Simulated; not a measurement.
Ta V, configuration [Kr] 4d10 4f14 5s1.75 5p6 5d1 6p0.25 (fractional occupations, a model configuration). Calculated with a radial shooting solver on a logarithmic mesh with Libxc functionals: scalar-relativistic Kohn-Sham, PBE, spin-polarised, spherical densities, finite nucleus; open shells are filled with parallel spins first (spin-orbit coupling, left out, can overturn this in heavy ions); Fermi nuclear charge, rms radius 5.3507 fm.

Unscreened Slater integrals over Kohn-Sham orbitals (eV). They are taken over the spin-up orbitals. Empty in this configuration: 6s.

F0(6p,6p): 8.2693
F2(6p,6p): 4.5428
F0(6p,5d): 9.7964
F2(6p,5d): 3.7621
G1(6p,5d): 1.7473
G3(6p,5d): 1.4934
F0(6p,4f): 10.957
F2(6p,4f): 1.5737
G2(6p,4f): 0.42666
G4(6p,4f): 0.39178
F0(6p,5p): 10.283
F2(6p,5p): 2.9225
G0(6p,5p): 0.58878
G2(6p,5p): 0.81774
F0(6p,6s): 8.8827
G1(6p,6s): 5.6235
F0(5d,5d): 14.354
F2(5d,5d): 7.6122
F4(5d,5d): 5.0763
F0(5d,4f): 18.250
F2(5d,4f): 4.5056
F4(5d,4f): 2.1721
G1(5d,4f): 1.8546
G3(5d,4f): 1.5964
G5(5d,4f): 1.2391
F0(5d,5p): 16.260
F2(5d,5p): 8.1055
G1(5d,5p): 9.6647
G3(5d,5p): 6.0032
F0(5d,6s): 11.141
G2(5d,6s): 2.9444
F0(4f,4f): 39.677
F2(4f,4f): 19.021
F4(4f,4f): 11.966
F6(4f,4f): 8.6177
F0(4f,5p): 23.660
F2(4f,5p): 7.7247
G2(4f,5p): 3.5649
G4(4f,5p): 2.8453
F0(4f,6s): 12.728
G3(4f,6s): 0.53228
F0(5p,5p): 19.477
F2(5p,5p): 10.554
F0(5p,6s): 11.829
G1(5p,6s): 1.1302
F0(6s,6s): 9.7512

Derived for the open shells (J is the average intra-shell exchange parameter used in DFT+U). 5d: Racah B = F2/49 - 5 F4/441 = 0.09780 eV, C = 35 F4/441 = 0.4029 eV, C/B = 4.12, F4/F2 = 0.667, J = (F2 + F4)/14 = 0.9063 eV. 6p: J = F2/5 = 0.9086 eV.

Cost: the run behind this took 0.3 s of wall time on one thread (processor not recorded).
